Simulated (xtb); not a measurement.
xtb input (GFN2-xTB):

```bash
xtb mol.xyz --gfn 2 --ohess tight --chrg 0 --uhf 0
```
mol.xyz:
```
4

Ga     0.01384217    -0.03561027     0.01846044
F     -1.50328191    -0.92245562     0.01901710
F      0.00855702     1.62707792    -0.61558763
F      1.46623516    -0.71471131     0.63220574
```

Output:

```
           -------------------------------------------------
          |                Calculation Setup                |
           -------------------------------------------------

           -------------------------------------------------
          |                 G F N 2 - x T B                 |
           -------------------------------------------------

        Reference                      10.1021/acs.jctc.8b01176
      * Hamiltonian:
        H0-scaling (s, p, d)           1.850000    2.230000    2.230000
        zeta-weighting                 0.500000
      * Dispersion:
        s8                             2.700000
        a1                             0.520000
        a2                             5.000000
        s9                             5.000000
      * Repulsion:
        kExp                           1.500000    1.000000
        rExp                           1.000000
      * Coulomb:
        alpha                          2.000000
        third order                    shell-resolved
        anisotropic                    true
        a3                             3.000000
        a5                             4.000000
        cn-shift                       1.200000
        cn-exp                         4.000000
        max-rad                        5.000000

          ...................................................
          :                      SETUP                      :
          :.................................................:
          :  # basis functions                  22          :
          :  # atomic orbitals                  21          :
          :  # shells                            9          :
          :  # electrons                        24          :
          :  max. iterations                   250          :
          :  Hamiltonian                  GFN2-xTB          :
          :  restarted?                      false          :
          :  GBSA solvation                  false          :
          :  PC potential                    false          :
          :  electronic temp.          300.0000000     K    :
          :  accuracy                    1.0000000          :
          :  -> integral cutoff          0.2500000E+02      :
          :  -> integral neglect         0.1000000E-07      :
          :  -> SCF convergence          0.1000000E-05 Eh   :
          :  -> wf. convergence          0.1000000E-03 e    :
          :  Broyden damping             0.4000000          :
          :  net charge                          0          :
          :  unpaired electrons                  0          :
          ...................................................

 iter      E             dE          RMSdq      gap      omega  full diag
   1    -15.5176206 -0.155176E+02  0.200E+01    4.34       0.0  T
   2    -15.5467397 -0.291191E-01  0.101E+01    3.50       1.0  T
   3    -15.5430157  0.372397E-02  0.384E+00    4.04       1.0  T
   4    -15.5487866 -0.577087E-02  0.187E-01    3.69       1.0  T
   5    -15.5488932 -0.106679E-03  0.982E-02    3.74       1.0  T
   6    -15.5488953 -0.201463E-05  0.240E-02    3.74       2.1  T
[...]
                xx          xy          yy          xz          yz          zz
 q only:       -0.919      -0.241      -0.665      -0.618       1.026       1.584
  q+dip:       -1.361      -0.356      -0.984      -0.915       1.518       2.345
   full:       -2.687      -0.704      -1.943      -1.807       2.997       4.630

           -------------------------------------------------
          |                Geometry Summary                 |
           -------------------------------------------------

      molecular mass/u    :      126.7182755
   center of mass at/Å    :       -0.0037668      -0.0115512       0.0134721
  moments of inertia/u·Å² :        0.8546731E+02   0.8555686E+02   0.1710242E+03
rotational constants/cm⁻¹ :        0.1972407E+00   0.1970342E+00   0.9856871E-01

 * 3 selected distances

     #   Z          #   Z                                           value/Å
     1  31 Ga       2   9 F                                       1.7321816 (min)
     1  31 Ga       3   9 F                                       1.7323421 (max)
     1  31 Ga       4   9 F                                       1.7322145

 * 1 distinct bonds (by element types)

   Z      Z             #   av. dist./Å        max./Å        min./Å
   9 F   31 Ga          3     1.7322460     1.7323421     1.7321816

           -------------------------------------------------
          |               Frequency Printout                |
           -------------------------------------------------
 projected vibrational frequencies (cm⁻¹)
eigval :       -0.00    -0.00    -0.00    -0.00     0.00     0.00
eigval :      108.68   108.73   143.46   412.32   501.00   501.20
 reduced masses (amu)
   1: 33.05   2: 38.07   3: 42.75   4: 28.28   5: 24.57   6: 31.00   7: 27.01   8: 27.00
   9: 41.81  10: 19.00  11: 33.80  12: 33.81
 IR intensities (km·mol⁻¹)
   1:  0.00   2:  0.00   3:  0.00   4:  0.00   5:  0.00   6:  0.00   7: 23.02   8: 23.00
   9: 41.68  10:  0.00  11: 53.42  12: 53.43
 Raman intensities (Ä⁴*amu⁻¹)
   1:  0.00   2:  0.00   3:  0.00   4:  0.00   5:  0.00   6:  0.00   7:  0.00   8:  0.00
   9:  0.00  10:  0.00  11:  0.00  12:  0.00
 output can be read by thermo (or use thermo option).
 writing <g98.out> molden fake output.
 recommended (thermochemical) frequency scaling factor: 1.0
           -------------------------------------------------
          |             Thermodynamic Functions             |
           -------------------------------------------------

d3h symmetry found (for desy threshold:  0.10E+00) used in thermo

          ...................................................
          :                      SETUP                      :
          :.................................................:
          :  # frequencies                           6      :
          :  # imaginary freq.                       0      :
          :  linear?                             false      :
          :  only rotor calc.                    false      :
Note: The following floating-point exceptions are signalling: IEEE_DENORMAL
normal termination of xtb
          :  symmetry                              d3h      :
          :  rotational number                       6      :
          :  scaling factor                  1.0000000      :
          :  rotor cutoff                   50.0000000 cm⁻¹ :
          :  imag. cutoff                  -20.0000000 cm⁻¹ :
          :.................................................:

    mode    ω/cm⁻¹     T·S(HO)/kcal·mol⁻¹    T·S(FR)/kcal·mol⁻¹   T·S(vib)
   ------------------------------------------------------------------------
       1    108.68    -0.98162 ( 95.71%)    -0.82615 (  4.29%)    -0.97495
       2    108.73    -0.98134 ( 95.72%)    -0.82601 (  4.28%)    -0.97470
       3    143.46    -0.82205 ( 98.55%)    -0.74399 (  1.45%)    -0.82092
   ------------------------------------------------------------------------

   temp. (K)  partition function   enthalpy   heat capacity  entropy
                                   cal/mol     cal/K/mol   cal/K/mol   J/K/mol
 298.15  VIB   16.8                 1779.099      9.638     11.522
         ROT  0.142E+05              888.752      2.981     21.986
         INT  0.239E+06             2667.851     12.619     33.509
         TR   0.138E+28             1481.254      4.968     40.406
         TOT                        4149.1050    17.5874    73.9142   309.2569

       T/K    H(0)-H(T)+PV         H(T)/Eh          T*S/Eh         G(T)/Eh
   ------------------------------------------------------------------------
    298.15    0.661202E-02    0.106567E-01    0.351190E-01   -0.244624E-01
   ------------------------------------------------------------------------

         :::::::::::::::::::::::::::::::::::::::::::::::::::::
         ::                  THERMODYNAMIC                  ::
         :::::::::::::::::::::::::::::::::::::::::::::::::::::
         :: total free energy         -15.564070484271 Eh   ::
         ::.................................................::
         :: total energy              -15.539608125903 Eh   ::
         :: zero point energy           0.004044633250 Eh   ::
         :: G(RRHO) w/o ZPVE           -0.028506991618 Eh   ::
         :: G(RRHO) contrib.           -0.024462358368 Eh   ::
         :::::::::::::::::::::::::::::::::::::::::::::::::::::

optimized geometry written to: xtbopt.xyz

           -------------------------------------------------
          | TOTAL ENERGY              -15.539608125903 Eh   |
          | TOTAL ENTHALPY            -15.528951472942 Eh   |
          | TOTAL FREE ENERGY         -15.564070484271 Eh   |
          | GRADIENT NORM               0.000077249480 Eh/α |
          | HOMO-LUMO GAP               3.928340303138 eV   |
           -------------------------------------------------

------------------------------------------------------------------------
------------------------------------------------------------------------
 total:
 SCF:
 ANC optimizer:
 analytical hessian:
```
